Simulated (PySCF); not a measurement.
Species: CH5NOSi.
Bonds: C1–N2 (double), N2–Si3, Si3–O4. Hydrogens: H5, H6 on C1; H7, H8 on Si3; H9 on O4.

A GFN2-xTB structure with every atom displaced at random (by about 0.01 Å) was refined with PBE0-D3(BJ)/def2-SVP geometry optimisation, gas phase (PySCF 2.14.0). Values at the start:

| coordinate | start |
| --- | --- |
| C1=N2 | 1.265 Å |
| C1–H5 | 1.083 Å |
| C1–H6 | 1.087 Å |
| N2–Si3 | 1.741 Å |
| Si3–O4 | 1.589 Å |
| Si3–H7 | 1.457 Å |
| O4–H9 | 0.927 Å |
| C1–N2–Si3 | 135.3° |
| N2–C1–H5 | 118.3° |
| N2–Si3–O4 | 105.2° |
| N2–Si3–H7 | 117.9° |
| N2–Si3–H8 | 101.0° |
| Si3–O4–H9 | 122.8° |
| H5–C1–H6 | 117.4° |
| H7–Si3–H8 | 114.7° |
| C1–N2–Si3–O4 | 134° |

Question: How do these coordinates change at the PBE0-D3(BJ)/def2-SVP level?

Answer: 
| coordinate | PBE0-D3(BJ)/def2-SVP (Å or °) | change |
| --- | --- | --- |
| Si3–O4 | 1.658 | +0.069 |
| Si3–H7 | 1.493 | +0.036 |
| O4–H9 | 0.962 | +0.035 |
| C1–H6 | 1.113 | +0.026 |
| C1–H5 | 1.107 | +0.024 |
| N2–Si3 | 1.752 | +0.011 |
| C1=N2 | 1.261 | -0.004 |
| C1–N2–Si3 | 125.5 | -9.8 |
| Si3–O4–H9 | 116.1 | -6.7 |
| N2–Si3–H7 | 113.0 | -4.9 |
| N2–Si3–H8 | 105.8 | +4.8 |
| N2–Si3–O4 | 109.3 | +4.1 |
| H7–Si3–H8 | 111.1 | -3.6 |
| H5–C1–H6 | 114.7 | -2.7 |
| N2–C1–H5 | 120.7 | +2.4 |
| C1–N2–Si3–O4 | 124 | -10 |

The energy falls by 5.5 kcal/mol over 13 energy and gradient evaluations, the largest force component goes from 0.0413 to 2.8e-04 Eh/bohr, and the atoms move by 0.170 Å rms after alignment. The bond that changes most is Si3–O4 (oxygen-bound silicon to silanol oxygen), which lengthens by 0.069 Å. Bonds longer at the end by more than 0.005 Å: 7 of 8; shorter: 0. Among the dihedrals that turn most is N2–Si3–O4–H9, from 39° to 55°. Rotational constants go from 18048, 3541, 3183 to 17323, 3474, 3190 MHz.

The run used 85 basis functions and 88 SCF cycles in all. Time: 30 s; peak memory 0.35 GiB. Hardware: Arm Neoverse V1, one thread, no GPU, on a shared host.

Not checked by PBE0-D3(BJ)/def2-SVP frequencies. The numbers are those of one conformer.
